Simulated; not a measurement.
U19+, configuration [Xe] 4f14 5d5.

All-electron calculation, non-relativistic Kohn-Sham, LB94 model potential, spin-polarised, spherical densities, point nucleus; open shells are filled with parallel spins first (spin-orbit coupling, left out, can overturn this in heavy ions); relativity is left out, which matters for an element this heavy. Program: a radial shooting solver on a logarithmic mesh with Libxc functionals.

Energy parts (hartree):
part                   energy
kinetic            25584.1310
electron-nucleus  -59588.9049
Hartree             8876.8085
(The LB94 potential has no energy functional, so no total or exchange-correlation energy is given.)

Orbitals (lengths in bohr, moments of r in powers of bohr; <r^-3> diverges for s and p1/2; r(max) is where P^2 peaks):
| orbital | occ. | eigenvalue (hartree) | r(max) | <r^-3> |
|---|---|---|---|---|
| 1s down | 1 | -3715.137 | 0.01091 | - |
| 1s up | 1 | -3715.134 | 0.01091 | - |
| 2s up | 1 | -657.1913 | 0.05902 | - |
| 2s down | 1 | -657.1658 | 0.05901 | - |
| 2p up | 3 | -636.6130 | 0.04566 | 28250 |
| 2p down | 3 | -636.5994 | 0.04566 | 28260 |
| 3s up | 1 | -176.8392 | 0.1595 | - |
| 3s down | 1 | -176.8304 | 0.1595 | - |
| 3p up | 3 | -166.7062 | 0.1494 | 6400 |
| 3p down | 3 | -166.6915 | 0.1494 | 6399 |
| 3d up | 5 | -147.7232 | 0.1163 | 1166 |
| 3d down | 5 | -147.6916 | 0.1164 | 1166 |
| 4s up | 1 | -55.42013 | 0.3479 | - |
| 4s down | 1 | -55.40028 | 0.3481 | - |
| 4p up | 3 | -50.72508 | 0.3445 | 1649 |
| 4p down | 3 | -50.70459 | 0.3447 | 1645 |
| 4d up | 5 | -41.96580 | 0.3318 | 277.0 |
| 4d down | 5 | -41.94497 | 0.3320 | 276.4 |
| 4f up | 7 | -29.84763 | 0.2803 | 71.93 |
| 4f down | 7 | -29.83228 | 0.2803 | 71.81 |
| 5s up | 1 | -22.52036 | 0.7028 | - |
| 5s down | 1 | -22.45439 | 0.7003 | - |
| 5p up | 3 | -20.62254 | 0.7209 | 445.1 |
| 5p down | 3 | -20.54686 | 0.7181 | 453.7 |
| 5d up | 5 | -17.23587 | 0.7617 | 67.59 |
| 5d down | 0 | -17.14447 | 0.7580 | 69.08 |
| 6s up | 0 | -12.36033 | 1.281 | - |
| 6s down | 0 | -12.28249 | 1.282 | - |
| 6p up | 0 | -11.50823 | 1.331 | 177.0 |
| 6p down | 0 | -11.43726 | 1.332 | 174.9 |

The highest occupied level is 5d up at -469.01 eV. Summed over all electrons, <r^2> = 13.62 bohr^2, which gives a Langevin (diamagnetic) susceptibility term of -10.8 x 10^-6 cm^3/mol. The spin density at the nucleus is -4.608 e/bohr^3 (1s 0.255, 2s -2.454, 3s 1.144, 4s 4.864, 5s -8.417). For comparison, the ionisation energy in NIST's Atomic Spectra Database is 458 eV (theoretical). In exact Kohn-Sham theory the highest level is minus the ionisation energy; the functional's error, spin-orbit coupling or QED terms that a run lacks, the filling of open shells and the uncertainty of a tabulated value can all part the two. Spin moment in Bohr magnetons: 5. The density falls to 0.001 e/bohr^3 at r = 1.82 bohr.

Run time: the calculation behind this took 0.23 s of wall time on one thread (processor not recorded).
